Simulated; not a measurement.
Calculated with an electronic-structure code (gas phase, PBE0-D4/def2-TZVP geometries, no zero-point term in ΔE). CCSD(T)/CBS adds triple-zeta CCSD(T) − MP2 to the extrapolated MP2 energy (def2 sets, frozen cores). Functionals use def2-TZVPP. def2 core potentials past Kr. For Sn outer-core shells are correlated without core-valence functions, which leaves a few kJ/mol of doubt a bond. Each species was taken in one conformer, which may not be the lowest.

`CN[BH][AlH2]` + `C=[CH][SnH3]` → `[AlH2]/[CH]=[CH]/[SnH3]` + `BNC`  (formal exchange of groups at the Al–B bond)

```tsv
level	ΔE (eV)
PBE-D4	-0.34
PBE0-D4	-0.36
HF/def2-TZVPP	-0.47
HF/CBS(def2)	-0.48
```

Task: What does CCSD(T)/CBS give? (Best estimate.)

Result: the program gave: -0.41 eV. The listed levels differ from it by 0.07, 0.05, -0.06, -0.07 eV.

Largest T1 diagnostic among the species: 0.014.

CCSD(T)/CBS has its own doubt, a few kJ/mol and more with outer-core shells, so smaller differences from it don't rank the levels.

Wall-clock times of runs on species here (9 to 11 atoms): PBE-D4/def2-TZVPP single point (4 runs), 0.9 to 3.5 s each; CCSD(T)/def2-TZVPP single point (4 runs), 10 s to 8.4 min each. They ran on 2 to 4 threads of Arm Neoverse V1 or Arm Neoverse V2 (where recorded). Some hosts were shared, and the program was a development build.
